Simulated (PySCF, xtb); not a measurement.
CH4ClFOSi2, SMILES F[Si@@H](Cl)C([SiH3])=O. The values are those of a single conformer.

Harmonic wavenumbers (cm⁻¹) from GFN2-xTB (xtb) at its own minimum, in rising order: 24, 74, 87, 102, 179, 246, 326, 337, 420, 520, 534, 565, 628, 639, 751, 754, 758, 798, 846, 1679, 2274, 2290, 2326, 2406.

Problem. What does TPSSh-D3(BJ)/def2-SVP (PySCF 2.14.0) give at its own minimum? (An estimate is asked for; the answer gives what the named calculation found.)

Solution. 18, 67, 89, 104, 219, 255, 321, 375, 421, 554, 600, 653, 772, 817, 868, 915, 924, 948, 951, 1698, 2260, 2274, 2285, 2325. Paired by order, the mean absolute difference is 62 cm⁻¹ and the zero-point energies are 28.0 and 29.6 kcal/mol.
